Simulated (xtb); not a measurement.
Bi(Br)2(Me) (CH₃BiBr₂), SMILES [Br][Bi]([Br])[CH3]. All values are semi-empirical tight-binding results from xtb (GFN2-xTB unless named), good for trends rather than for accurate numbers. Coordinates come from a GFN2-xTB optimisation. The structure was generated by enumeration; whether it is a known compound was not checked.

For metal compounds this method's bond lengths and energies can be far off.

Computed properties:
```yaml
point_group_as_xtb_finds_it: Cs
orbital_gap: 5.14 eV
zero_point_energy: 23.4 kcal/mol
G − E(el) at 298.15 K (modified RRHO): 0.6 kcal/mol
```
